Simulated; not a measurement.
The numbers below are computed, except where a source is named.
All-electron atom: W+ in [Xe] 4f14 5d3 6s1 6p1 (not the ground configuration).

Code: a radial shooting solver on a logarithmic mesh with Libxc functionals. Model: scalar-relativistic Kohn-Sham, Wu-Cohen GGA, spin-polarised, spherical densities, finite nucleus; open shells are filled with parallel spins first (spin-orbit coupling, left out, can overturn this in heavy ions); Fermi nuclear charge, rms radius 5.3658 fm.

Energy parts (eV):
total: -439149.04
kinetic: 483690.49
electron-nucleus: -1084869.19
Hartree: 170771.70
exchange-correlation: -8742.05

Orbitals (lengths in bohr, moments of r in powers of bohr; r(max) is where P^2 peaks; r(90%) holds 90 % of the orbital's charge):
orbital  occ.  eigenvalue (eV)   r(max)  r(90%)      <r^2>
1s up       1        -69475.36  0.01146  0.0334  0.0004632
1s down     1        -69475.34  0.01146  0.0334  0.0004632
2s up       1        -12001.52  0.06569   0.120   0.007123
2s down     1        -12001.36  0.06569   0.120   0.007123
2p up       3        -10501.33  0.05388   0.113   0.005891
2p down     3        -10501.20  0.05388   0.113   0.005891
3s up       1        -2772.705   0.1853   0.295    0.04624
3s down     1        -2772.651   0.1853   0.295    0.04624
3p up       3        -2328.210   0.1834   0.301    0.04699
3p down     3        -2328.149   0.1834   0.301    0.04699
3d up       5        -1815.785   0.1493   0.283    0.03898
3d down     5        -1815.680   0.1494   0.283    0.03898
4s up       1        -580.9476   0.4206   0.645     0.2282
4s down     1        -580.7948   0.4207   0.645     0.2282
4p up       3        -435.0714   0.4411   0.695     0.2600
4p down     3        -434.9203   0.4412   0.695     0.2599
4d up       5        -249.9241   0.4521   0.767     0.3033
4d down     5        -249.7394   0.4522   0.766     0.3029
4f up       7         -44.8688   0.4286    1.01     0.4665
4f down     7         -44.4959   0.4284    1.00     0.4580
5s up       1         -91.1458   0.9631    1.53      1.280
5s down     1         -89.7131   0.9600    1.52      1.264
5p up       3         -55.3244    1.092    1.82      1.758
5p down     3         -53.4068    1.086    1.80      1.721
5d up       3         -15.7367    1.467    2.89      4.096
5d down     0         -12.8564    1.438    2.83      3.929
6s up       1         -14.9725    2.481    4.04      8.798
6p up       1          -8.7383    3.121    5.21      14.38

The highest occupied level is 6p up at -8.738 eV. The configuration is held as typed, so some empty levels lie below it. The electron density at the nucleus is 1.515e+06 e/bohr^3 (large components only). Summed over all electrons, <r^2> = 60.78 bohr^2, which gives a Langevin (diamagnetic) susceptibility term of -48.1 x 10^-6 cm^3/mol. The density falls to 0.001 e/bohr^3 at r = 4.62 bohr. The spin density at the nucleus is 94.2 e/bohr^3 (1s 0.1, 2s -0.8, 3s 0.2, 4s 0.8, 5s -14.2, 6s 108.0).

Run on one thread of a shared host, so times are rough (Arm Neoverse V2): 0.29 s of CPU time, 0.29 s wall, 16 iterations on 2360 mesh points.
